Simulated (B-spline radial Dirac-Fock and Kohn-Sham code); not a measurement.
## Scattering functions of Pu⁴⁺

System: Pu⁴⁺, 1s2 2s2 2p6 3s2 3p6 3d10 4s2 4p6 4d10 4f14 5s2 5p6 5d10 5f3 6s2 6p6 7p1 (not the ground configuration).

Method: Dirac-Fock orbitals of the configuration average with a finite nucleus. Computed with a radial atomic solver. f₀ is the Fourier transform of the spherical electron density, S the Waller-Hartree incoherent function, and s = sin θ/λ. The electron scattering factor follows from the Mott-Bethe formula f_e = 0.023934 Å⁻¹·(Z − f₀)/s².

| s (Å⁻¹) | f₀ | S | f_e (Å) |
| --- | --- | --- | --- |
| 0 | 90.000 | 0.000 | – |
| 0.05 | 88.978 | 1.198 | 48.082 |
| 0.1 | 86.276 | 3.751 | 18.486 |
| 0.15 | 82.618 | 6.544 | 12.107 |
| 0.2 | 78.544 | 9.389 | 9.248 |
| 0.25 | 74.347 | 12.184 | 7.526 |
| 0.3 | 70.224 | 14.868 | 6.323 |
| 0.35 | 66.330 | 17.417 | 5.406 |
| 0.4 | 62.756 | 19.798 | 4.674 |
| 0.45 | 59.514 | 21.992 | 4.076 |
| 0.5 | 56.573 | 24.018 | 3.583 |
| 0.6 | 51.395 | 27.753 | 2.833 |
| 0.7 | 46.909 | 31.255 | 2.300 |
| 0.8 | 42.968 | 34.552 | 1.908 |
| 0.9 | 39.503 | 37.616 | 1.610 |
| 1 | 36.455 | 40.437 | 1.377 |
| 1.1 | 33.752 | 43.001 | 1.192 |
| 1.2 | 31.326 | 45.300 | 1.042 |
| 1.4 | 27.103 | 49.196 | 0.817 |
| 1.6 | 23.554 | 52.450 | 0.659 |
| 1.8 | 20.635 | 55.348 | 0.542 |
| 2 | 18.327 | 58.016 | 0.453 |
| 2.5 | 14.684 | 63.895 | 0.304 |
| 3 | 12.593 | 68.613 | 0.216 |
| 3.5 | 10.846 | 72.155 | 0.162 |
| 4 | 9.197 | 74.799 | 0.127 |
| 5 | 6.655 | 78.538 | 0.084 |
| 6 | 5.299 | 81.132 | 0.059 |

f₀ starts at the number of electrons, 90, and has fallen to half at s ≈ 0.75 Å⁻¹. The sum of ⟨r²⟩ over the electrons is 57.46 bohr². For an ion f_e diverges as s goes to zero, because of the net charge.
